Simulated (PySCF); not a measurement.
Computed properties of In(F)(OH)2(SH2) (FH₄InO₂S), SMILES S.[OH][In]([OH])[F] (of its parts, which are bonded in the computed structure), neutral, multiplicity 1

In(F)(OH)2(SH2) (FH4InO2S), SMILES S.[OH][In]([OH])[F] (of its parts, which are bonded in the computed structure), neutral, multiplicity 1. The structure is a stationary point at B3LYP-D3(BJ)/def2-SVP. The def2 effective core potentials stand for the cores of In; spin–orbit coupling is left out. One conformer was computed; it need not be the lowest. All values are computed for the isolated molecule unless a solvent is named; none is compared with measurement here.

**Structure.** All 21 harmonic modes at B3LYP-D3(BJ)/def2-SVP (PySCF) are real, so it is a minimum.

**Vibrations.** The strongest infrared lines (harmonic, unscaled, degenerate partners summed) lie at 535 cm⁻¹ (102 km/mol, H 88 %), 2511 cm⁻¹ (99 km/mol, H 97 %), 215 cm⁻¹ (90 km/mol, H 88 %). The softest mode is at 54 cm⁻¹ and the zero-point energy is 28.1 kcal/mol.

**Electronic structure.** r2SCAN/def2-TZVP (PySCF) places the frontier levels at -7.20 and -2.44 eV, a gap of 4.76 eV, and gives a dipole moment of 2.09 D and a mean polarisability of 63.4 bohr³. PBE/def2-TZVP (PySCF) at the same geometry gives -6.84 and -2.69 eV, so its gap is 0.61 eV narrower. An orbital gap is neither the optical nor the fundamental gap.

**Excitations.** TDA-M06-2X/def2-SVPD (PySCF) has S1 at 5.71 eV (217 nm, f = 0.039, weak); the most intense of the 10 singlets computed lies at 7.34 eV (f = 0.23). T1 (TDA) is at 5.24 eV, 0.47 eV under S1. TDA-PBE/def2-SVPD (PySCF) puts S1 at 4.32 eV. No vertical singlet excitation falls in the visible range (under 3.1 eV).
